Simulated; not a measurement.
Reactions of CH8S2Si2 (`CSS[SiH2][SiH3]`).

Gas-phase electronic energies from the program, PBE0-D4/def2-TZVP geometries. CCSD(T)/CBS is the MP2 limit (def2-TZVPP, def2-QZVPP) plus CCSD(T) − MP2 in def2-TZVPP, frozen cores. This one scheme is used for every species. DFT in def2-TZVPP. B3LYP here is the variant with VWN-RPA as its local correlation; programs differ in this. One conformer a species, not always the lowest.

```
                                                                         reaction  B3LYP-D4 (kJ/mol)  ωB97X-V (kJ/mol)  CCSD(T)/CBS(def2) (kJ/mol)
                                      `CSS[SiH2][SiH3]` + H₂ → `CSS[SiH3]` + SiH₄                -16               -19                         -16
                  `CSS[SiH2][SiH3]` + `BS[SiH3]` → `BS[SiH2][SiH2][SiH3]` + `CSS`                 46                45                          48
    `CSS[SiH2][SiH3]` + `O[SiH]([SiH3])S` → `O[SiH](S)[SiH2][SiH3]` + `CSS[SiH3]`                 -3                -5                          -5
`CSS[SiH2][SiH3]` + `[CH3][Al]1[CH2][O]1` → `[SiH3][Al]1[CH2][O]1` + `C[SiH2]SSC`                 -9               -11                         -12
                                            `CSS[SiH2][SiH3]` → `CS[SiH2][SiH2]S`                -77               -82                         -83
                        `CSS[SiH2][SiH3]` + `C=NCO` → `C=NCO[SiH3]` + `CSS[SiH3]`                -85               -85                         -85
            `CSS[SiH2][SiH3]` + `FC([SiH3])S` → `FC([SiH3])[SiH2][SiH3]` + `CSSS`                 48                56                          57
                          `CSS[SiH2][SiH3]` + `BOCO` → `BOCO[SiH3]` + `CSS[SiH3]`                -77               -77                         -78
                            `CSS[SiH2][SiH3]` + `OCF` → `FCO[SiH2][SiH3]` + `CSS`                -15               -17                         -12
                          `CSS[SiH2][SiH3]` + `BNC` → `BN(C)[SiH2][SiH3]` + `CSS`                 29                25                          27
```

Largest T1 diagnostic: 0.017, for `[SiH3][Al]1[CH2][O]1`.

Wall times of runs on species here (2 to 15 atoms): PBE0-D4/def2-TZVPP single point (24 runs), 0.05 to 10 s each on 2 to 4 threads, plus one NVIDIA H100 GPU for 2 of the runs; CCSD(T)/def2-QZVPP single point (2 runs), 0.15 to 12 s each on 2 threads; PBE0-D4/def2-TZVP relaxation (24 runs), 0.15 s to 2.5 min each on 2 to 4 threads, plus one NVIDIA H100 GPU for 2 of the runs; PBE0-D4/def2-TZVP vibrational analysis (19 runs), 0.15 s to 5.1 min each on 2 to 4 threads, plus one NVIDIA H100 GPU for one of the runs. They ran on various AMD EPYC, Arm Neoverse and Intel Xeon processors (where recorded). Some hosts and some GPUs were shared, and the program was a development build.
